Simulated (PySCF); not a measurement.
The vertical singlet excitations below were computed for one of the candidates. Method: TDDFT PBE0/def2-SVPD, vertical, gas phase, core orbitals frozen in the response in PySCF. Geometries: GFN2-xTB, one conformer each.

```tsv
state	λ (nm)	f
S1	315.7	0.0046
S2	280.2	0.0001
S3	244.6	0.145
S4	223.6	0.0001
S5	213.4	0.279
S6	202.4	0.0001
S7	193.5	0.0000
S8	183.5	0.0062
```

Orbital energies (eV): HOMO-3 -9.68, HOMO-2 -9.13, HOMO-1 -7.90, HOMO -7.56, LUMO -1.94, LUMO+1 -1.46, LUMO+2 0.28.

Task: Which candidate is it?
A. `CC=C(C#N)C#N`
B. `N[SiH2][C@@H]1C=CC[C@H]1F`
C. `[SiH3]c1cnc(Cl)cn1`
D. `Cc1[nH]nnc1Cl`

Result: C. Its S1, at 3.93 eV, is the lowest among the candidates; the nearest of the others has S1 at 5.67 eV. S1 is HOMO→LUMO (99%). Löwdin shares by element: HOMO nitrogen 52%, carbon 20% or more (atoms not listed hold the other 28%); LUMO nitrogen 48%, carbon 24% or more (atoms not listed hold the other 27%). At the same level the other candidates give, for their lowest levels:
- `Cc1[nH]nnc1Cl`: 214 nm (f 0.007); 201 nm (f 0.097); 194 nm (f 0.002); 187 nm (f 0.002); 176 nm (f 0.005); T1 4.38 eV; HOMO -7.24, LUMO -0.30 eV
- `CC=C(C#N)C#N`: 219 nm (f 0.360); 204 nm (f 0.000); 195 nm (f 0.001); 190 nm (f 0.000); 183 nm (f 0.044); T1 3.30 eV; HOMO -8.57, LUMO -2.60 eV
- `N[SiH2][C@@H]1C=CC[C@H]1F`: 203 nm (f 0.046); 195 nm (f 0.046); 190 nm (f 0.004); 184 nm (f 0.153); 175 nm (f 0.012); T1 4.24 eV; HOMO -6.88, LUMO 0.10 eV
Triplets come from the Tamm–Dancoff approximation.

Time and hardware: 4 timed runs behind this (TDDFT PBE0/def2-SVPD; inputs of 11 to 18 atoms) needed 21 s to 2.1 min of wall time each, on one thread of Arm Neoverse V1 or Intel Xeon at 2.5 GHz (where recorded). Some hosts were shared with other jobs.
